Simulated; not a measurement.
Cr II, configuration [Ne] 3s1.5 3p6 3d5 4p0.5 (fractional occupations, a model configuration). Method: scalar-relativistic Kohn-Sham, Wu-Cohen GGA, spin-polarised, spherical densities, finite nucleus; open shells are filled with parallel spins first; Fermi nuclear charge, rms radius 3.6452 fm; computed with a radial shooting solver on a logarithmic mesh with Libxc functionals.

Local quantities along the radius. ELF = 1/(1 + alpha^2) is the electron localisation function; alpha = (tau - tau_W)/tau_unif compares the Pauli kinetic energy density with that of the uniform gas (summed over spins); s = |grad rho|/(2 (3 pi^2)^(1/3) rho^(4/3)) is the reduced gradient. tau is taken from the large components.

r (bohr)    ELF    alpha       s
0.004771  1.000  0.01705  0.4413
0.005466  1.000  0.01774  0.4400
0.006313  1.000  0.01865  0.4401
0.007232  1.000  0.01973  0.4419
0.008286  1.000  0.02108  0.4451
0.009493  0.999  0.02277  0.4499
0.01088   0.999  0.02490  0.4565
0.01246   0.999  0.02761  0.4650
0.01439   0.999  0.03134  0.4764
0.01649   0.999  0.03600  0.4896
0.01889   0.998  0.04220  0.5057
0.02164   0.997  0.05063  0.5250
0.02479   0.996  0.06238  0.5480
0.02863   0.994  0.08035  0.5770
0.0328    0.989   0.1055  0.6091
0.03758   0.980   0.1436  0.6460
0.04306   0.961   0.2028  0.6870
0.04933   0.919   0.2965  0.7298
0.05697   0.828   0.4566  0.7703
0.06527   0.676   0.6921  0.7919
0.07478   0.490    1.020  0.7778
0.08567   0.344    1.382  0.7083
0.09815   0.278    1.611  0.5831
0.1134    0.297    1.540  0.4327
0.1299    0.395    1.238  0.3317
0.1488    0.547   0.9100  0.2970
0.1705    0.691   0.6687  0.3190
0.1953    0.784   0.5250  0.3785
0.2238    0.826   0.4586  0.4633
0.2584    0.823   0.4634  0.5756
0.2961    0.757   0.5666  0.6981
0.3392    0.576   0.8572  0.8137
0.3886    0.317    1.468  0.8486
0.4452    0.176    2.164  0.6921
0.5142    0.196    2.023  0.3906
0.5891    0.375    1.292  0.2377
0.6749    0.610   0.7993  0.2519
0.7732    0.741   0.5905  0.3412
0.8858    0.782   0.5287  0.4552
1.023     0.767   0.5511  0.5904
1.172     0.709   0.6410  0.7343
1.343     0.604   0.8100  0.8985
1.538     0.461    1.082   1.081
1.763     0.315    1.474   1.269
2.036     0.201    1.992   1.446
2.332     0.139    2.492   1.575
2.672     0.107    2.891   1.668
3.061     0.093    3.119   1.768
3.507     0.090    3.188   1.942
4.018     0.089    3.202   2.265
4.64      0.083    3.334   2.841
5.316     0.066    3.751   3.698
6.091     0.043    4.722   5.096
6.978     0.021    6.874   7.564
7.995     0.007    11.88   12.11
9.233     0.001    25.93   21.65
10.58     0.000    66.35   40.81

On this mesh the ELF has minima near r = 0.098, 0.45 bohr, which separate the shells, and maxima near 0.22 (0.83), 0.89 (0.78).

Self-consistent cycle (total energy in hartree, residual of the potential): 1: -1048.050193, 2e+00; 2: -1048.589002, 1e+00; 3: -1048.740873, 3e-01; 4: -1048.741853, 2e-01; 5: -1048.747162, 8e-02; 6: -1048.748812, 3e-03; 7: -1048.748814, 2e-03; 8: -1048.748814, 4e-04; 9: -1048.748814, 2e-04; 10: -1048.748814, 5e-05; 11: -1048.748814, 9e-06; 12: -1048.748814, 5e-07; 13: -1048.748814, 3e-07; 14: -1048.748814, 2e-07; 15: -1048.748814, 1e-08; 16: -1048.748814, 6e-09; 17: -1048.748814, 2e-09.

Timing: the calculation behind this took 0.21 s (wall time) on one thread (processor not recorded).
